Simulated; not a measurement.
Reactions of `O[B](F)[GeH3]`.

Program: an electronic-structure code. Geometries: PBE0-D4/def2-TZVP. ΔE: electronic, gas phase. CCSD(T)/CBS adds triple-zeta CCSD(T) − MP2 to the extrapolated MP2 energy (def2 sets, frozen cores). This one scheme is used for every species. Functionals use def2-TZVPP. For Ge outer-core shells are correlated without core-valence functions, which leaves a few kJ/mol of doubt a bond. Scalar relativity is left out up to krypton. Each species was taken in one conformer, which may not be the lowest.

```tsv
reaction	r2SCAN-D4 (kJ/mol)	HF/CBS(def2) (kJ/mol)	CCSD/CBS(def2) (kJ/mol)	B2PLYP (kJ/mol)	CCSD(T)/CBS(def2) (kJ/mol)
`O[B](F)[GeH3]` + `F[Si](Cl)(Cl)Cl` → `Cl[Si](Cl)(Cl)[GeH3]` + `OB(F)F`	-31	-33	-28	-29	-28
`O[B](F)[GeH3]` + `OC(F)(F)F` → `FC(F)(F)[O][GeH3]` + `OBF`	-44	-72	-48	-53	-47
`O[B](F)[GeH3]` + `C=N` → `C=NB(O)F` + GeH₄	-75	-90	-69	-75	-67
`O[B](F)[GeH3]` + `[SiH3]S` → `OB(F)S[SiH3]` + GeH₄	-77	-79	-70	-73	-71
`O[B](F)[GeH3]` + `NB(O)Cl` → `NB(Cl)[O][GeH3]` + `OBF`	-26	-57	-32	-36	-31
`O[B](F)[GeH3]` + `[NH2][AlH2]` → `OB(F)[NH][AlH2]` + GeH₄	-112	-135	-112	-114	-109
`O[B](F)[GeH3]` → `OBF` + `[GeH2]`	172	115	150	144	156
`O[B](F)[GeH3]` + `CNC` → `CN(C)B(O)F` + GeH₄	-116	-125	-114	-115	-113
`O[B](F)[GeH3]` + `OCBCl` → `ClBC[O][GeH3]` + `OBF`	-22	-53	-28	-33	-27
`O[B](F)[GeH3]` + H₂ → `O[BH][GeH3]` + H–F	142	130	125	133	127
```

Largest T1 diagnostic: 0.013, for `O[BH][GeH3]`.

Wall times of runs on species here: PBE0-D4/def2-TZVP vibrational analysis (22 runs), 0.15 s to 3.2 min each. They ran on 2 to 4 threads of various AMD EPYC, Arm Neoverse and Intel Xeon processors (where recorded), plus one NVIDIA H100 GPU for one of the runs. Some shared hosts and GPUs; development build.
